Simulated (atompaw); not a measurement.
## Cutoff test, fluorine (F), PAW (atompaw)

```
Element                 : F
Generator               : atompaw 4.2.0.5
Type                    : PAW
Functional              : PBEsol
Relativity              : scalar-relativistic
Frozen core             : [He]
Valence charge          : 7
Reference configuration : 2s2 2p5
Partial waves           : 2s (bound): rc 1.35 bohr; 2s channel at -0.9 Ry: rc 0.85 bohr; 2p (bound): rc 1.35 bohr; 2p channel at 0.75 Ry: rc 1.35 bohr
Local potential         : bessel scheme, radius 1.20 bohr
Core correction         : smooth core density matched at 1.10 bohr
Augmentation charge     : sinc compensation charge, radius 1.30 bohr; PAW radius 1.35 bohr; waves and projectors: custom rrkj vanderbiltortho
```

The pseudo-atom Hamiltonian at the reference potential is diagonalised in spherical Bessel functions j_l(qr) that vanish at 20 bohr, with q² up to the cutoff. All-electron valence levels (Ry): 2s -2.1844, 2p -0.8123.

Q: How do the lowest levels (Ry) of each channel move with the cutoff, and are there ghosts?

A:

| cutoff (Ry) | s #1 | p #1 | p #2 | d #1 | f #1 | f #2 | Σ f·Δε (mRy) |
| --- | --- | --- | --- | --- | --- | --- | --- |
| 8 | -1.9226 | -0.1337 | 0.0496 | 0.0804 | 0.1210 | 0.2652 | 3916.7 |
| 12 | -2.0948 | -0.3655 | 0.0454 | 0.0804 | 0.1210 | 0.2652 | 2413.3 |
| 21 | -2.1780 | -0.7018 | 0.0431 | 0.0804 | 0.1210 | 0.2652 | 565.6 |
| 30 | -2.1840 | -0.7974 | 0.0426 | 0.0804 | 0.1210 | 0.2652 | 75.8 |
| 40 | -2.1843 | -0.8111 | 0.0425 | 0.0804 | 0.1210 | 0.2652 | 6.7 |
| 50 | -2.1844 | -0.8119 | 0.0425 | 0.0804 | 0.1210 | 0.2652 | 2.1 |
| 70 | -2.1844 | -0.8122 | 0.0425 | 0.0804 | 0.1210 | 0.2652 | 0.7 |
| 90 | -2.1844 | -0.8123 | 0.0425 | 0.0804 | 0.1210 | 0.2652 | 0.2 |
| 400 | -2.1845 | -0.8123 | 0.0425 | 0.0804 | 0.1210 | 0.2652 | 0.0 |

Result: no extra level below or beside the all-electron valence levels (s, p, d, f tested); 10 mRy is reached at 40 Ry and 1 mRy at 70 Ry.

Timing: the atompaw run behind this took 3.2 s of wall time on one thread (processor not recorded).
